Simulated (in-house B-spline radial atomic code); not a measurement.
Orbital energies and mean radii along the 35-electron series, configuration 1s2 2s2 2p6 3s2 3p6 3d10 4s2 4p1/2(2) 4p3/2(3). The effective charge is n√(-2ε), a non-relativistic measure. Computed with a radial B-spline atomic code at the basis-set limit: Dirac-Hartree-Fock, jj configuration that fills j = l - 1/2 first, finite nuclei.

For ions that NIST doesn't list, the configuration is carried over from the isoelectronic series.

| ion | Z | energy of 4s1/2 (Eh) | mean radius of 4s1/2 (bohr) | energy of 3d5/2 (Eh) | mean radius of 3d5/2 (bohr) | effective charge of 4s1/2 |
| --- | --- | --- | --- | --- | --- | --- |
| Db70+ | 105 | -228.66 | 0.23608 | -352.28 | 0.11654 | 85.541 |
| Sg71+ | 106 | ? | ? | ? | ? | ? |
| Bh72+ | 107 | ? | ? | ? | ? | ? |
| Hs73+ | 108 | -249.3 | 0.2254 | -379.39 | 0.11264 | 89.318 |
| Mt74+ | 109 | -256.47 | 0.22197 | -388.64 | 0.1114 | 90.593 |
| Ds75+ | 110 | -263.8 | 0.2186 | -398.01 | 0.11018 | 91.878 |
| Rg76+ | 111 | -271.29 | 0.21527 | -407.49 | 0.10899 | 93.173 |
| Cn77+ | 112 | -278.94 | 0.21201 | -417.07 | 0.10783 | 94.477 |
| Fl79+ | 114 | ? | ? | ? | ? | ? |
| Mc80+ | 115 | -302.91 | 0.20249 | -446.49 | 0.10447 | 98.454 |
| Lv81+ | 116 | -311.26 | 0.19941 | -456.51 | 0.1034 | 99.801 |
| Ts82+ | 117 | -319.8 | 0.19638 | -466.64 | 0.10234 | 101.16 |
| Og83+ | 118 | -328.53 | 0.19338 | -476.88 | 0.10131 | 102.53 |

Fill in the row of Sg71+.

energy of 4s1/2 (Eh): -235.4; mean radius of 4s1/2 (bohr): 0.23246; energy of 3d5/2 (Eh): -361.2; mean radius of 3d5/2 (bohr): 0.11521; effective charge of 4s1/2: 86.792.

Fill in the row of Bh72+.

energy of 4s1/2 (Eh): -242.28; mean radius of 4s1/2 (bohr): 0.2289; energy of 3d5/2 (Eh): -370.24; mean radius of 3d5/2 (bohr): 0.11391; effective charge of 4s1/2: 88.051.

Fill in the row of Fl79+.

energy of 4s1/2 (Eh): -294.74; mean radius of 4s1/2 (bohr): 0.20562; energy of 3d5/2 (Eh): -436.57; mean radius of 3d5/2 (bohr): 0.10557; effective charge of 4s1/2: 97.117.

How does the screening of 4s1/2 change?

Z less the effective charge goes from 19.46 at Z = 105 to 15.47 at Z = 118.

Run times: 13 timed runs behind this took 0.32 to 0.88 s of wall time each (median 0.48 s), on one thread (processor not recorded).
